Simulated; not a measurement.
Question: The mean radii <r> (bohr) of the occupied orbitals of an atom or ion are listed with their occupations. Calculated with a radial shooting solver on a logarithmic mesh with Libxc functionals: Dirac Kohn-Sham, PBE, spin-unpolarised, spherical densities, finite nucleus; Fermi nuclear charge, rms radius of each element as measured or else 0.836 A^(1/3) + 0.57 fm.

orbital  occ.       <r>
1s1/2       2  0.009487
2s1/2       2   0.03886
2p1/2       2   0.02992
2p3/2       4   0.04369
3s1/2       2    0.1033
3p1/2       2   0.09521
3p3/2       4    0.1197
3d3/2       4    0.1019
3d5/2       6    0.1085
4s1/2       2    0.2216
4p1/2       2    0.2166
4p3/2       4    0.2608
4d3/2       4    0.2518
4d5/2       6    0.2633
4f5/2       6    0.2420
4f7/2       8    0.2474
5s1/2       2    0.4331
5p1/2       2    0.4379
5p3/2       4    0.5170
5d3/2       4    0.5366
5d5/2       6    0.5574
6s1/2       1    0.7905
5f5/2       6    0.5963
5f7/2       3    0.6059

Name the element and its charge.

Answer: Z = 114, flerovium, charge +26: Fl26+ in [Xe] 4f14 5d10 5f(5/2: 6, 7/2: 3) 6s1. The 1s radius gives Z: for a bare nucleus <r> = (2 gamma + 1)/(2Z) with gamma = sqrt(1 - (Z/c)^2), 0.009254 bohr for Z = 114, and screening makes it slightly larger (0.009487 here). The occupations add up to 88, and the charge is Z minus that.

Timing: the calculation behind this took 0.14 s (wall time) on one thread (processor not recorded).
